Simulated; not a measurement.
Md18+, configuration [Hg] 5f3 (the NIST ground configuration). Calculated with a radial shooting solver on a logarithmic mesh with Libxc functionals: Dirac Kohn-Sham, relativistic LDA (MacDonald-Vosko exchange, VWN5 correlation), spin-unpolarised, spherical densities, finite nucleus; open shells fill j = l - 1/2 first; Fermi nuclear charge, rms radius 5.89 fm (estimated from 0.836 A^(1/3) + 0.57 fm).

Radial electron density D(r) = 4 pi r^2 rho(r):

r (bohr)   D(r) (e/bohr)
0.0007532          27.10
0.0009966          38.01
0.001319           52.33
0.001731           69.86
0.00229            91.41
0.00303            115.3
0.003977           138.0
0.005263           156.6
0.006963           165.3
0.009213           161.5
0.01209            150.0
0.016              143.0
0.02117            155.0
0.02801            183.5
0.03677            199.6
0.04865            182.7
0.06437            163.5
0.08517            184.3
0.1118             195.1
0.1479             148.7
0.1957             131.2
0.2569             148.2
0.3399             103.8
0.4497             57.06
0.595              49.03
0.781              32.33
1.033              12.13
1.367              2.470
1.809             0.1866
2.375           0.003636

D(r) has 4 maxima, at r = 0.00736, 0.0368, 0.103, 0.251 bohr, and minima at 0.0159, 0.0644, 0.181 bohr, inside which lie 2.13, 10.75, 30.18 electrons.

The run behind this took 0.16 s on one thread (processor not recorded).
